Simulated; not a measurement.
Species: the caesium ion Cs3+. Configuration: [Kr] 4d10 5s2 5p4.

All-electron calculation, scalar-relativistic Kohn-Sham, PBE, spin-polarised, spherical densities, finite nucleus; open shells are filled with parallel spins first (spin-orbit coupling, left out, can overturn this in heavy ions); Fermi nuclear charge, rms radius 4.8041 fm. Program: a radial shooting solver on a logarithmic mesh with Libxc functionals.

Energy parts (hartree):
total: -7784.4034
kinetic: 8201.2853
electron-nucleus: -18781.2149
Hartree: 2986.6311
exchange-correlation: -191.1049

Orbitals (lengths in bohr, moments of r in powers of bohr; r(max) is where P^2 peaks; r(90%) holds 90 % of the orbital's charge):
| orbital | occ. | eigenvalue (hartree) | <r^4> | r(90%) | r(max) | <r> |
|---|---|---|---|---|---|---|
| 1s up | 1 | -1316.625 | 2.246e-06 | 0.0470 | 0.01678 | 0.02611 |
| 1s down | 1 | -1316.621 | 2.246e-06 | 0.0470 | 0.01678 | 0.02611 |
| 2s up | 1 | -207.4629 | 0.0003778 | 0.173 | 0.09488 | 0.1121 |
| 2s down | 1 | -207.4610 | 0.0003777 | 0.173 | 0.09488 | 0.1121 |
| 2p up | 3 | -186.2275 | 0.0002743 | 0.160 | 0.07618 | 0.09821 |
| 2p down | 3 | -186.2242 | 0.0002743 | 0.160 | 0.07619 | 0.09821 |
| 3s up | 1 | -44.00377 | 0.01584 | 0.439 | 0.2725 | 0.2990 |
| 3s down | 1 | -44.00045 | 0.01583 | 0.439 | 0.2725 | 0.2990 |
| 3p up | 3 | -37.16893 | 0.01658 | 0.445 | 0.2666 | 0.2970 |
| 3p down | 3 | -37.16513 | 0.01658 | 0.445 | 0.2666 | 0.2970 |
| 3d up | 5 | -27.13500 | 0.01417 | 0.429 | 0.2204 | 0.2735 |
| 3d down | 5 | -27.13134 | 0.01416 | 0.429 | 0.2204 | 0.2735 |
| 4s up | 1 | -9.18975 | 0.4331 | 0.999 | 0.6424 | 0.6944 |
| 4s down | 1 | -9.18202 | 0.4323 | 0.999 | 0.6426 | 0.6944 |
| 4p up | 3 | -7.00327 | 0.5819 | 1.08 | 0.6727 | 0.7389 |
| 4p down | 3 | -6.99530 | 0.5791 | 1.08 | 0.6729 | 0.7386 |
| 4d up | 5 | -3.81944 | 1.092 | 1.26 | 0.7201 | 0.8349 |
| 4d down | 5 | -3.80808 | 1.071 | 1.26 | 0.7202 | 0.8324 |
| 5s up | 1 | -2.01312 | 14.16 | 2.39 | 1.522 | 1.673 |
| 5s down | 1 | -1.94854 | 14.20 | 2.39 | 1.512 | 1.669 |
| 5p up | 3 | -1.48252 | 24.79 | 2.75 | 1.716 | 1.911 |
| 5p down | 1 | -1.41563 | 25.71 | 2.78 | 1.711 | 1.921 |

The highest occupied level is 5p down at -38.521 eV. Spin moment in Bohr magnetons: 2. For comparison, the ionisation energy in NIST's Atomic Spectra Database is 43 eV (theoretical). In exact Kohn-Sham theory the highest level is minus the ionisation energy, but local and semilocal functionals leave it too shallow, through self-interaction and a potential that decays too fast; potentials with the right tail come closer. The spin density at the nucleus is -2.200 e/bohr^3 (1s -0.514, 2s 0.134, 3s 0.103, 4s 0.361, 5s -2.284).

Run time: the run behind this took 0.2 s of wall time on one thread (processor not recorded).
